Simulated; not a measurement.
The gradient vanishes at this geometry of W(O)2(OH)2.

```xyz
7

W      0.0001     0.2600     0.0000
O      0.0004     2.0158     0.0000
O     -0.0004    -1.5455     0.0000
O     -1.9229     0.2573     0.0000
H     -2.3286    -0.6216     0.0000
O      1.9231     0.2566     0.0000
H      2.3283    -0.6226     0.0000
```
Charge 0, spin multiplicity 1.

Q: Minimum or saddle, according to B3LYP (VWN5)/def2-TZVP with def2 ECPs, restricted?

A: Saddle of order 2, 461i, 157i cm⁻¹. Modes (cm⁻¹): 461i, 157i, 127, 266, 363, 648 (the lowest ones). The lowest imaginary mode moves mainly O2, O3. Stepping along it and relaxing lowers the energy by 117.6 kcal/mol: the bonds are kept (that point against this one: O–W 1.72/1.89 against 1.76/1.81/1.92 Å; sorted bond angles differing by up to 70°), and the point group is then Cs (minimum). Another start of this set ends 0.46 kcal/mol lower than the final point (same bonds; that end against this one: another conformation or arrangement; C2). Spin–orbit coupling is left out, which matters for heavy atoms.
